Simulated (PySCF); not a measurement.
CH3Cl3Si (SMILES C[Si](Cl)(Cl)Cl), singlet, geometry from GFN2-xTB. Base run: PySCF with PBE0/6-31G.

Input for PySCF:
```python
from pyscf import gto, scf, dft

mol = gto.Mole()
mol.atom = '''
    C    -2.085393   -0.430024    0.057358
    Si   -0.225654   -0.046532    0.006206
    Cl    0.680406   -1.195024   -1.390628
    Cl    0.067757    1.900728   -0.455550
    Cl    0.609762   -0.425689    1.808829
    H    -2.266306   -1.469266    0.317442
    H    -2.594686    0.186602    0.792742
    H    -2.552211   -0.245996   -0.906287
'''
mol.basis = '6-31g'
mol.charge = 0
mol.spin = 0
mol.verbose = 4
mol.build()

mf = dft.RKS(mol)
mf.xc = 'pbe0'
mf.kernel()
mf.analyze()
```

Variants of this job, named by their change:

```json
[
 {"change": "base", "ΔE vs base (eV)": "0.00", "<S^2>": "0.000", "SCF cycles": "7", "dipole (D)": "2.84", "outcome": "converged"},
 {"change": "charge = 0; multiplicity = 5; reference = restricted open-shell", "ΔE vs base (eV)": "15.74", "<S^2>": "6.000", "SCF cycles": "39", "dipole (D)": "2.58", "outcome": "converged"},
 {"change": "charge = 0; multiplicity = 5", "ΔE vs base (eV)": "-", "<S^2>": "-", "SCF cycles": "50", "dipole (D)": "-", "outcome": "not converged"},
 {"change": "charge = 1; multiplicity = 4", "ΔE vs base (eV)": "18.71", "<S^2>": "3.759", "SCF cycles": "12", "dipole (D)": "-", "outcome": "converged"},
 {"change": "charge = 1; multiplicity = 2", "ΔE vs base (eV)": "11.55", "<S^2>": "0.755", "SCF cycles": "16", "dipole (D)": "-", "outcome": "converged"},
 {"change": "charge = 2; multiplicity = 1", "ΔE vs base (eV)": "29.35", "<S^2>": "0.000", "SCF cycles": "14", "dipole (D)": "-", "outcome": "converged"},
 {"change": "reference = unrestricted", "ΔE vs base (eV)": "0.00", "<S^2>": "0.000", "SCF cycles": "9", "dipole (D)": "2.84", "outcome": "converged"},
 {"change": "charge = 0; multiplicity = 3", "ΔE vs base (eV)": "7.49", "<S^2>": "2.005", "SCF cycles": "16", "dipole (D)": "4.08", "outcome": "converged"},
 {"change": "charge = -1; multiplicity = 2", "ΔE vs base (eV)": "1.57", "<S^2>": "0.751", "SCF cycles": "10", "dipole (D)": "-", "outcome": "converged"}
]
```

Open shells are given as the SCF converged; they aren't shown to be the lowest states, and a large step between rows can be another state.

All states are at the same geometry, so the differences are vertical. Another spin state of an ion may lie lower. Anions depend strongly on diffuse functions, and one that lies above the neutral species isn't bound at this level. A row whose <S^2> is well above S(S+1) is a mixture of spin states.
